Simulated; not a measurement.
Consider the ligand exchange at the Sn–N bond: `C[N](C)[Sn]([F])([F])[F]` + CH₃OH → `C[O][Sn]([F])([F])[F]` + dimethylamine.

Gas-phase electronic energies from the program, PBE0-D4/def2-TZVP geometries. CCSD(T)/CBS is the MP2 limit (def2-TZVPP, def2-QZVPP) plus CCSD(T) − MP2 in def2-TZVPP, frozen cores. This one scheme is used for every species. Functionals use def2-TZVPP. B3LYP here is the variant with VWN-RPA as its local correlation; programs differ in this. def2 core potentials past Kr. For Sn outer-core shells are correlated without core-valence functions, which leaves a few kJ/mol of doubt a bond. Each species was taken in one conformer, which may not be the lowest.

Task: Is it downhill or uphill in electronic energy at CCSD(T)/CBS, and by how much? (Estimate.)

Result: The calculation gave: Downhill: ΔE = -4.3 kJ/mol.

Task: What do these levels give: BHLYP-D4, PBE0, B3LYP, r2SCANh, BHLYP, CAM-B3LYP? (Estimate.)

Result: the program gave: BHLYP-D4 -7.2, PBE0 -8.7, B3LYP -13.5, r2SCANh -10.3, BHLYP -12.9, CAM-B3LYP -12.4 kJ/mol.

Largest T1 diagnostic among the species: 0.015.

From BLYP to BHLYP (50 % exact exchange), in def2-TZVPP and without D4, ΔE moves by +3.3 kJ/mol. Leaving LDA and LC-ωPBE aside and taking each functional with its dispersion term where it has one, the values, not all of them listed here, spread over 10.7 kJ/mol, from B97M-V to PBE0-D4. LDA lies +8.9 kJ/mol from PBE without D4.

Wall-clock times of runs on species here (6 to 13 atoms): PBE0-D4/def2-TZVPP single point (4 runs), 1.2 to 10 s each on 2 to 4 threads, plus one NVIDIA H100 GPU for one of the runs; PBE0-D4/def2-TZVP vibrational analysis (4 runs), 29 s to 2.4 min each on 2 to 4 threads, plus one NVIDIA H100 GPU for one of the runs. The processor was AMD EPYC 7R13 (where recorded). Some hosts and some GPUs were shared with other jobs. The program was a development build.
